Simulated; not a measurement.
# Nudged elastic band run: C₂H₈FNOSi

input.yaml

```yaml
crystal:
  periodic: [false, false, false]
  atoms:
    - { symbol: "N", position_ang: [-1.700017, -0.866583, 0.195863] }
    - { symbol: C, position_ang: [-0.431518, -0.328376, -0.162276] }
    - { symbol: Si, position_ang: [0.941299, -1.41399, 0.609361] }
    - { symbol: O, position_ang: [-0.292102, 1.045779, 0.29449] }
    - { symbol: C, position_ang: [0.446811, 1.842726, -0.539614] }
    - { symbol: F, position_ang: [-0.223203, 2.075848, -1.725666] }
    - { symbol: H, position_ang: [-2.454553, -0.336891, -0.233488] }
    - { symbol: H, position_ang: [-1.837714, -0.83768, 1.201474] }
    - { symbol: H, position_ang: [-0.363867, -0.327702, -1.256577] }
    - { symbol: H, position_ang: [1.048033, -2.721143, -0.093618] }
    - { symbol: H, position_ang: [0.592538, -1.637377, 2.040805] }
    - { symbol: H, position_ang: [2.255751, -0.714604, 0.53368] }
    - { symbol: H, position_ang: [0.590858, 2.798977, -0.02916] }
    - { symbol: H, position_ang: [1.414783, 1.391916, -0.806473] }
basis:
  gaussian: { orbitals: "6-31G*" }
hamiltonian:
  xc: pbe0
neb:
  order_check: false
  images: 7
  f_tol: 0.05
  max_iterations: 58
  final_atoms:
    - { symbol: "N", position_ang: [-1.96092173, -1.02893941, 0.36995343] }
    - { symbol: C, position_ang: [-1.01323329, -0.67278896, -0.42171506] }
    - { symbol: Si, position_ang: [1.00088439, -0.66603289, 0.3044524] }
    - { symbol: O, position_ang: [-0.00261058, 1.85618583, 0.15588945] }
    - { symbol: C, position_ang: [1.01971303, 1.11179566, -0.44610647] }
    - { symbol: F, position_ang: [0.85609631, 1.12140607, -1.83786523] }
    - { symbol: H, position_ang: [-2.94765718, -1.0830437, 0.14114704] }
    - { symbol: H, position_ang: [-1.68907532, -1.25828094, 1.33086146] }
    - { symbol: H, position_ang: [-1.35718153, -0.40997574, -1.42481405] }
    - { symbol: H, position_ang: [1.24811973, -1.80820732, -0.64047122] }
    - { symbol: H, position_ang: [0.28332952, -1.01448174, 1.61159412] }
    - { symbol: H, position_ang: [2.40176866, -0.61408673, 0.94623503] }
    - { symbol: H, position_ang: [1.96047156, 1.62482653, -0.23910986] }
    - { symbol: H, position_ang: [0.18739544, 2.81252334, 0.17874997] }
  initial_path:
    images:
      - { positions_ang: [[-1.700017, -0.866583, 0.195863], [-0.431518, -0.328376, -0.162276], [0.941299, -1.41399, 0.609361], [-0.292102, 1.045779, 0.29449], [0.446811, 1.842726, -0.539614], [-0.223203, 2.075848, -1.725666], [-2.454553, -0.336891, -0.233488], [-1.837714, -0.83768, 1.201474], [-0.363867, -0.327702, -1.256577], [1.048033, -2.721143, -0.093618], [0.592538, -1.637377, 2.040805], [2.255751, -0.714604, 0.53368], [0.590858, 2.798977, -0.02916], [1.414783, 1.391916, -0.806473]] }
      - { positions_ang: [[-1.6890526, -0.86829278, 0.20289844], [-0.42404695, -0.3278647, -0.17628742], [0.94114481, -1.42739949, 0.57268153], [-0.29125807, 1.04862653, 0.2620385], [0.46180566, 1.83769375, -0.56820788], [-0.15381383, 2.00514827, -1.77318229], [-2.43538782, -0.31406531, -0.23660035], [-1.81972638, -0.77387616, 1.19935085], [-0.36206933, -0.34316735, -1.25966957], [1.00478649, -2.75297466, -0.0822309], [0.67056733, -1.60777594, 2.02684571], [2.27311684, -0.76341162, 0.4283294], [0.54758326, 2.82332178, -0.10031256], [1.26344959, 1.43493768, -0.46685245]] }
      - { positions_ang: [[-1.6780882, -0.87000256, 0.20993389], [-0.4165759, -0.3273534, -0.19029884], [0.94099062, -1.44080898, 0.53600206], [-0.29041414, 1.05147406, 0.22958699], [0.47680033, 1.83266151, -0.59680177], [-0.08442466, 1.93444854, -1.82069859], [-2.41622264, -0.29123961, -0.23971271], [-1.80173877, -0.71007232, 1.1972277], [-0.36027166, -0.3586327, -1.26276215], [0.96153998, -2.78480633, -0.07084379], [0.74859665, -1.57817488, 2.01288642], [2.29048268, -0.81221925, 0.32297881], [0.50430852, 2.84766656, -0.17146512], [1.11211618, 1.47795935, -0.1272319]] }
      - { positions_ang: [[-1.6671238, -0.87171235, 0.21696933], [-0.40910486, -0.3268421, -0.20431026], [0.94083643, -1.45421847, 0.49932259], [-0.28957021, 1.05432159, 0.19713549], [0.49179499, 1.82762926, -0.62539565], [-0.01503549, 1.86374882, -1.86821488], [-2.39705745, -0.26841392, -0.24282506], [-1.78375115, -0.64626848, 1.19510455], [-0.35847398, -0.37409805, -1.26585472], [0.91829348, -2.81663799, -0.05945669], [0.82662598, -1.54857381, 1.99892713], [2.30784852, -0.86102687, 0.21762821], [0.46103379, 2.87201133, -0.24261768], [0.96078277, 1.52098103, 0.21238865]] }
      - { positions_ang: [[-1.65615941, -0.87342213, 0.22400477], [-0.40163381, -0.3263308, -0.21832168], [0.94068224, -1.46762795, 0.46264312], [-0.28872628, 1.05716912, 0.16468398], [0.50678965, 1.82259702, -0.65398954], [0.05435368, 1.79304909, -1.91573117], [-2.37789227, -0.24558823, -0.24593741], [-1.76576354, -0.58246464, 1.1929814], [-0.35667631, -0.38956339, -1.26894729], [0.87504697, -2.84846965, -0.04806959], [0.90465531, -1.51897275, 1.98496784], [2.32521436, -0.90983449, 0.11227761], [0.41775905, 2.89635611, -0.31377024], [0.80944936, 1.56400271, 0.5520092]] }
      - { positions_ang: [[-1.73234999, -0.91230145, 0.26049194], [-0.55453368, -0.41294534, -0.26917003], [0.95573277, -1.26722919, 0.42309544], [-0.21719735, 1.25692329, 0.16248535], [0.63502049, 1.64489668, -0.60201877], [0.25478934, 1.62513834, -1.89626469], [-2.5203335, -0.4549521, -0.1491663], [-1.74659148, -0.75141872, 1.22745141], [-0.60680262, -0.39466648, -1.30791398], [0.96831516, -2.58840407, -0.19617], [0.74932386, -1.39285, 1.89162441], [2.34435294, -0.83589755, 0.32076697], [0.80343718, 2.57847372, -0.29510515], [0.65393588, 1.87613287, 0.45869439]] }
      - { positions_ang: [[-1.80854057, -0.95118077, 0.2969791], [-0.70743355, -0.49955988, -0.32001837], [0.97078331, -1.06683042, 0.38354776], [-0.14566843, 1.45667747, 0.16028671], [0.76325134, 1.46719634, -0.550048], [0.455225, 1.45722758, -1.8767982], [-2.66277472, -0.66431596, -0.05239519], [-1.72741943, -0.92037279, 1.26192143], [-0.85692892, -0.39976957, -1.34688067], [1.06158335, -2.32833849, -0.34427041], [0.59399241, -1.26672725, 1.79828098], [2.36349151, -0.76196061, 0.52925632], [1.18911531, 2.26059132, -0.27644005], [0.4984224, 2.18826303, 0.36537958]] }
      - { positions_ang: [[-1.88473115, -0.99006009, 0.33346627], [-0.86033342, -0.58617442, -0.37086671], [0.98583385, -0.86643166, 0.34400008], [-0.07413951, 1.65643165, 0.15808808], [0.89148218, 1.289496, -0.49807724], [0.65566066, 1.28931683, -1.85733172], [-2.80521595, -0.87367983, 0.04437593], [-1.70824738, -1.08932687, 1.29639144], [-1.10705522, -0.40487266, -1.38584736], [1.15485154, -2.0682729, -0.49237081], [0.43866096, -1.14060449, 1.70493755], [2.38263008, -0.68802367, 0.73774568], [1.57479343, 1.94270892, -0.25777495], [0.34290892, 2.50039319, 0.27206477]] }
      - { positions_ang: [[-1.96092173, -1.02893941, 0.36995343], [-1.01323329, -0.67278896, -0.42171506], [1.00088439, -0.66603289, 0.3044524], [-0.00261058, 1.85618583, 0.15588945], [1.01971303, 1.11179566, -0.44610647], [0.85609631, 1.12140607, -1.83786523], [-2.94765718, -1.0830437, 0.14114704], [-1.68907532, -1.25828094, 1.33086146], [-1.35718153, -0.40997574, -1.42481405], [1.24811973, -1.80820732, -0.64047122], [0.28332952, -1.01448174, 1.61159412], [2.40176866, -0.61408673, 0.94623503], [1.96047156, 1.62482653, -0.23910986], [0.18739544, 2.81252334, 0.17874997]] }
```

Launched with:

```bash
$ dft run input.yaml --threads 2 --pin off --max-ram 3072MiB --backend cpu --events-out ev --progress --plain --runs-dir out
```

Output, in part (warnings, iteration lines):

```
NEB end point (image 0): max|allowed force component| = 1.894e-2 eV/Å (the criterion of neb.relax_end_points is 1.000e-2)
WARN: NEB end point (image 8): max|allowed force component| = 8.388e-1 eV/Å (the criterion of neb.relax_end_points is 1.000e-2). That is over neb.f_tol: it is no minimum, so the barrier can be far off. Relax it first
NEB iter   1: max|band force component| = 1.805e1 eV/Å  barrier→ = 10.7667 eV  barrier← = 8.3707 eV  Δτ_max = 0.2000 Å  (250 SCF iters)
NEB iter   2: max|band force component| = 4.827e0 eV/Å  barrier→ = 7.1892 eV  barrier← = 4.7932 eV  Δτ_max = 0.2000 Å  (228 SCF iters)
NEB iter   3: max|band force component| = 3.956e0 eV/Å  barrier→ = 6.0773 eV  barrier← = 3.6813 eV  Δτ_max = 0.2000 Å  (222 SCF iters)
NEB iter   4: max|band force component| = 2.354e0 eV/Å  barrier→ = 5.2199 eV  barrier← = 2.8239 eV  Δτ_max = 0.2000 Å  (203 SCF iters)
NEB iter   5: max|band force component| = 2.848e0 eV/Å  barrier→ = 4.6880 eV  barrier← = 2.2921 eV  Δτ_max = 0.2000 Å  (201 SCF iters)
NEB iter   6: max|band force component| = 1.778e0 eV/Å  barrier→ = 4.2310 eV  barrier← = 1.8351 eV  Δτ_max = 0.2000 Å  (204 SCF iters)
NEB iter   7: max|band force component| = 1.317e0 eV/Å  barrier→ = 3.9068 eV  barrier← = 1.5109 eV  Δτ_max = 0.2000 Å  (199 SCF iters)
NEB iter   8: max|band force component| = 1.446e0 eV/Å  barrier→ = 3.6048 eV  barrier← = 1.2088 eV  Δτ_max = 0.1008 Å  (199 SCF iters)
NEB iter   9: max|band force component| = 6.651e-1 eV/Å  barrier→ = 3.4465 eV  barrier← = 1.0505 eV  Δτ_max = 0.1944 Å  (200 SCF iters)
NEB iter  10: max|band force component| = 9.912e-1 eV/Å  barrier→ = 3.2979 eV  barrier← = 0.9019 eV  CI = image 5  Δτ_max = 0.1981 Å  (196 SCF iters)
NEB iter  11: max|band force component| = 2.900e0 eV/Å  barrier→ = 3.9575 eV  barrier← = 1.5616 eV  CI = image 5  Δτ_max = 0.1001 Å  (199 SCF iters)
NEB iter  12: max|band force component| = 2.789e0 eV/Å  barrier→ = 4.1321 eV  barrier← = 1.7362 eV  CI = image 5  Δτ_max = 0.2000 Å  (201 SCF iters)
NEB iter  13: max|band force component| = 1.643e0 eV/Å  barrier→ = 4.4173 eV  barrier← = 2.0213 eV  CI = image 5  Δτ_max = 0.2000 Å  (199 SCF iters)
NEB iter  14: max|band force component| = 1.306e0 eV/Å  barrier→ = 4.5146 eV  barrier← = 2.1187 eV  CI = image 5  Δτ_max = 0.2000 Å  (194 SCF iters)
NEB iter  15: max|band force component| = 8.495e-1 eV/Å  barrier→ = 4.5070 eV  barrier← = 2.1111 eV  CI = image 5  Δτ_max = 0.1904 Å  (199 SCF iters)
NEB iter  16: max|band force component| = 7.376e-1 eV/Å  barrier→ = 4.3540 eV  barrier← = 1.9581 eV  CI = image 5  Δτ_max = 0.2000 Å  (188 SCF iters)
NEB iter  17: max|band force component| = 6.836e-1 eV/Å  barrier→ = 4.2376 eV  barrier← = 1.8417 eV  CI = image 5  Δτ_max = 0.2000 Å  (189 SCF iters)
NEB iter  18: max|band force component| = 6.053e-1 eV/Å  barrier→ = 4.1937 eV  barrier← = 1.7978 eV  CI = image 5  Δτ_max = 0.1936 Å  (184 SCF iters)
NEB iter  19: max|band force component| = 7.162e-1 eV/Å  barrier→ = 4.1608 eV  barrier← = 1.7649 eV  CI = image 5  Δτ_max = 0.2000 Å  (192 SCF iters)
NEB iter  20: max|band force component| = 5.824e-1 eV/Å  barrier→ = 4.1107 eV  barrier← = 1.7148 eV  CI = image 5  Δτ_max = 0.2000 Å  (186 SCF iters)
NEB iter  21: max|band force component| = 5.965e-1 eV/Å  barrier→ = 4.0699 eV  barrier← = 1.6740 eV  CI = image 5  Δτ_max = 0.1010 Å  (191 SCF iters)
NEB iter  22: max|band force component| = 8.784e-1 eV/Å  barrier→ = 4.0494 eV  barrier← = 1.6534 eV  CI = image 5  Δτ_max = 0.0501 Å  (188 SCF iters)
NEB iter  23: max|band force component| = 2.797e-1 eV/Å  barrier→ = 4.0401 eV  barrier← = 1.6442 eV  CI = image 5  Δτ_max = 0.1002 Å  (189 SCF iters)
NEB iter  24: max|band force component| = 2.785e-1 eV/Å  barrier→ = 4.0265 eV  barrier← = 1.6305 eV  CI = image 5  Δτ_max = 0.0998 Å  (188 SCF iters)
NEB iter  25: max|band force component| = 5.004e-1 eV/Å  barrier→ = 4.0149 eV  barrier← = 1.6189 eV  CI = image 5  Δτ_max = 0.0500 Å  (187 SCF iters)
NEB iter  26: max|band force component| = 3.190e-1 eV/Å  barrier→ = 4.0098 eV  barrier← = 1.6138 eV  CI = image 5  Δτ_max = 0.0500 Å  (188 SCF iters)
NEB iter  27: max|band force component| = 2.680e-1 eV/Å  barrier→ = 4.0050 eV  barrier← = 1.6091 eV  CI = image 5  Δτ_max = 0.1005 Å  (183 SCF iters)
NEB iter  28: max|band force component| = 4.897e-1 eV/Å  barrier→ = 3.9959 eV  barrier← = 1.5999 eV  CI = image 5  Δτ_max = 0.0504 Å  (189 SCF iters)
NEB iter  29: max|band force component| = 2.526e-1 eV/Å  barrier→ = 3.9909 eV  barrier← = 1.5950 eV  CI = image 5  Δτ_max = 0.0996 Å  (190 SCF iters)
NEB iter  30: max|band force component| = 3.062e-1 eV/Å  barrier→ = 3.9800 eV  barrier← = 1.5840 eV  CI = image 5  Δτ_max = 0.0499 Å  (188 SCF iters)
NEB iter  31: max|band force component| = 2.458e-1 eV/Å  barrier→ = 3.9736 eV  barrier← = 1.5777 eV  CI = image 5  Δτ_max = 0.1001 Å  (192 SCF iters)
NEB iter  32: max|band force component| = 2.963e-1 eV/Å  barrier→ = 3.9591 eV  barrier← = 1.5632 eV  CI = image 5  Δτ_max = 0.0499 Å  (195 SCF iters)
NEB iter  33: max|band force component| = 2.037e-1 eV/Å  barrier→ = 3.9510 eV  barrier← = 1.5550 eV  CI = image 5  Δτ_max = 0.0994 Å  (194 SCF iters)
NEB iter  34: max|band force component| = 2.205e-1 eV/Å  barrier→ = 3.9353 eV  barrier← = 1.5394 eV  CI = image 5  Δτ_max = 0.0498 Å  (193 SCF iters)
NEB iter  35: max|band force component| = 1.694e-1 eV/Å  barrier→ = 3.9282 eV  barrier← = 1.5323 eV  CI = image 5  Δτ_max = 0.0499 Å  (194 SCF iters)
NEB iter  36: max|band force component| = 1.652e-1 eV/Å  barrier→ = 3.9235 eV  barrier← = 1.5275 eV  CI = image 5  Δτ_max = 0.0499 Å  (191 SCF iters)
NEB iter  37: max|band force component| = 1.538e-1 eV/Å  barrier→ = 3.9190 eV  barrier← = 1.5231 eV  CI = image 5  Δτ_max = 0.0499 Å  (197 SCF iters)
NEB iter  38: max|band force component| = 1.199e-1 eV/Å  barrier→ = 3.9150 eV  barrier← = 1.5191 eV  CI = image 5  Δτ_max = 0.0499 Å  (200 SCF iters)
NEB iter  39: max|band force component| = 2.803e-1 eV/Å  barrier→ = 3.9110 eV  barrier← = 1.5150 eV  CI = image 5  Δτ_max = 0.0252 Å  (200 SCF iters)
NEB iter  40: max|band force component| = 9.600e-2 eV/Å  barrier→ = 3.9092 eV  barrier← = 1.5133 eV  CI = image 5  Δτ_max = 0.0500 Å  (195 SCF iters)
NEB iter  41: max|band force component| = 9.932e-2 eV/Å  barrier→ = 3.9059 eV  barrier← = 1.5100 eV  CI = image 5  Δτ_max = 0.0250 Å  (194 SCF iters)
NEB iter  42: max|band force component| = 8.472e-2 eV/Å  barrier→ = 3.9043 eV  barrier← = 1.5084 eV  CI = image 5  Δτ_max = 0.0500 Å  (195 SCF iters)
NEB iter  43: max|band force component| = 8.329e-2 eV/Å  barrier→ = 3.9011 eV  barrier← = 1.5051 eV  CI = image 5  Δτ_max = 0.0500 Å  (197 SCF iters)
NEB iter  44: max|band force component| = 7.596e-2 eV/Å  barrier→ = 3.8980 eV  barrier← = 1.5020 eV  CI = image 5  Δτ_max = 0.0500 Å  (202 SCF iters)
NEB iter  45: max|band force component| = 1.272e-1 eV/Å  barrier→ = 3.8948 eV  barrier← = 1.4989 eV  CI = image 5  Δτ_max = 0.0250 Å  (198 SCF iters)
NEB iter  46: max|band force component| = 8.337e-2 eV/Å  barrier→ = 3.8933 eV  barrier← = 1.4973 eV  CI = image 5  Δτ_max = 0.0500 Å  (190 SCF iters)
NEB iter  47: max|band force component| = 9.311e-2 eV/Å  barrier→ = 3.8901 eV  barrier← = 1.4942 eV  CI = image 5  Δτ_max = 0.0500 Å  (201 SCF iters)
NEB iter  48: max|band force component| = 1.216e-1 eV/Å  barrier→ = 3.8869 eV  barrier← = 1.4909 eV  CI = image 5  Δτ_max = 0.0999 Å  (203 SCF iters)
NEB iter  49: max|band force component| = 1.565e-1 eV/Å  barrier→ = 3.8804 eV  barrier← = 1.4844 eV  CI = image 5  Δτ_max = 0.1997 Å  (203 SCF iters)
NEB iter  50: max|band force component| = 2.524e-1 eV/Å  barrier→ = 3.8677 eV  barrier← = 1.4717 eV  CI = image 5  Δτ_max = 0.1000 Å  (211 SCF iters)
NEB iter  51: max|band force component| = 1.270e-1 eV/Å  barrier→ = 3.8732 eV  barrier← = 1.4772 eV  CI = image 5  Δτ_max = 0.0501 Å  (203 SCF iters)
NEB iter  52: max|band force component| = 1.128e-1 eV/Å  barrier→ = 3.8757 eV  barrier← = 1.4797 eV  CI = image 5  Δτ_max = 0.1004 Å  (199 SCF iters)
NEB iter  53: max|band force component| = 1.423e-1 eV/Å  barrier→ = 3.8816 eV  barrier← = 1.4857 eV  CI = image 5  Δτ_max = 0.0500 Å  (209 SCF iters)
NEB iter  54: max|band force component| = 2.118e-1 eV/Å  barrier→ = 3.8782 eV  barrier← = 1.4822 eV  CI = image 5  Δτ_max = 0.0500 Å  (204 SCF iters)
NEB iter  55: max|band force component| = 2.750e-1 eV/Å  barrier→ = 3.8809 eV  barrier← = 1.4849 eV  CI = image 5  Δτ_max = 0.0501 Å  (196 SCF iters)
NEB iter  56: max|band force component| = 2.682e-1 eV/Å  barrier→ = 3.8834 eV  barrier← = 1.4874 eV  CI = image 5  Δτ_max = 0.1000 Å  (197 SCF iters)
NEB iter  57: max|band force component| = 1.756e-1 eV/Å  barrier→ = 3.8877 eV  barrier← = 1.4917 eV  CI = image 5  Δτ_max = 0.1990 Å  (201 SCF iters)
NEB iter  58: max|band force component| = 5.861e-1 eV/Å  barrier→ = 3.8995 eV  barrier← = 1.5035 eV  CI = image 5  Δτ_max = 0.1000 Å  (207 SCF iters)
Error: NEB band did not converge after 58 iterations: max|band force component| = 5.86e-1 eV/Å (threshold 5.0e-2); raise `neb.max_iterations` in a new run, which can start from the last band evaluated (`neb.initial_path`, with `crystal.atoms` and `neb.final_atoms` set to its first and last images), …
```

It did not converge within its limit. The band didn't meet its force threshold, so its energies are provisional: the largest band force was still 0.59 eV/Å, and over the last iterations the top moved between 3.88 and 3.90 eV. Neighbouring images lie up to 2.1 Å apart, so the band is torn or far too coarse. The end points aren't both relaxed to the band's threshold either. The orbitals stay closed-shell, which can raise the energy where a bond breaks towards radicals; this wasn't checked here.

Final band (atoms are numbered from 1 in the order of the input):

```csv
image,path coordinate (Å),energy (kcal/mol),C2–O4 (Å),C5–H14 (Å),Si3–C5 (Å)
0,0.00,0.0,1.45,1.10,3.49
1,0.71,0.5,1.45,1.10,3.40
2,1.43,1.5,1.45,1.10,3.34
3,2.14,5.5,1.44,1.09,3.43
4,2.86,74.4,1.43,1.17,3.68
5,3.57,89.9,1.45,1.86,3.98
6,5.71,87.8,1.47,2.18,3.18
7,7.84,63.1,2.18,1.94,2.00
8,9.98,55.3,2.78,1.99,1.93
```

Run time: 19 min on 2 threads of Arm Neoverse V2 (shared host), peak memory 0.27 GiB.
